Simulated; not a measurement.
A nudged elastic band was laid between two geometries of BCl2H + H4Si (9 atoms, charge 0, multiplicity 1).

Computed with RKS B3LYP-D4/def2-SVP.

```yaml
movable_images: 5
climbing_image: yes
spring: 5.0 eV/Å²
optimiser: quadratic models (default)
start_path: through a guess of the saddle point
force_threshold: 0.05 eV/Å
iteration_limit: 60
end_points: relaxed
```

Initial state:

```xyz
9
Properties=species:S:1:pos:R:3
B -1.278 0.676 -1.610
H -0.762 0.413 -2.657
Cl -2.524 -0.365 -0.967
Cl -0.781 2.109 -0.736
H 0.958 -0.872 -0.257
Si 1.068 -0.563 1.198
H 1.930 0.637 1.383
H 1.679 -1.730 1.896
H -0.290 -0.304 1.750
```

Final state:

```xyz
9
Properties=species:S:1:pos:R:3
B -1.122 0.456 -0.093
H 1.086 -0.075 -2.227
Cl -2.508 -0.588 -0.380
Cl -1.077 2.024 -0.887
H 1.154 -0.823 -2.106
Si 0.350 -0.134 1.167
H 1.595 0.664 0.978
H 0.653 -1.583 0.977
H -0.131 0.059 2.571
```

Task: What changes between the two ends?

Result: Bonds broken: B1–H2, H5–Si6. Bonds formed: B1–Si6, H2–H5. BCl2H + H4Si becomes BCl2H3Si + H2.

Task: What energy profile does the band end with?

Result: It converged. The highest image is number 3 of 0 to 6, 32.9 kcal/mol above the first end and 22.0 kcal/mol above the last; the last end lies 11.0 kcal/mol above the first. A vibrational analysis at the climbing image gives one clearly imaginary mode, 852i cm⁻¹: a first-order saddle point. The orbitals stay closed-shell, which can raise the energy where a bond breaks towards radicals; this wasn't checked here.

```csv
image,path coordinate (Å),energy (kcal/mol),B1–H2 (Å),H5–Si6 (Å),B1–Si6 (Å)
0,0.00,0.0,1.20,1.49,3.86
1,1.10,0.3,1.20,1.49,3.68
2,2.19,5.4,1.20,1.51,2.94
3,3.29,32.9,1.33,2.03,2.13
4,4.10,20.1,2.09,2.58,2.02
5,4.92,12.0,2.72,3.09,2.02
6,5.74,11.0,3.12,3.44,2.03
```

Task: What is the geometry of the highest image?

Result: 
```xyz
9
Properties=species:S:1:pos:R:3
B -0.606 0.273 -0.724
H -0.034 0.049 -1.900
Cl -2.053 -0.827 -0.703
Cl -0.803 2.080 -0.650
H 0.518 -0.203 -1.076
Si 0.586 -0.269 0.952
H 1.852 0.512 1.048
H 0.889 -1.728 1.008
H -0.348 0.113 2.044
```

Task: What are the harmonic wavenumbers there?

Result: 852i, 129, 166, 194, 275, 520, 574, 636, 691, 766, 869, 881, 935, 949, 1043, 1063, 2128, 2226, 2235, 2254, 2403 cm⁻¹.

The run took 3.9 min on 2 threads of AMD EPYC 7R43 64-Core Processor (Zen 3), with other jobs on the host, peak memory 0.21 GiB.
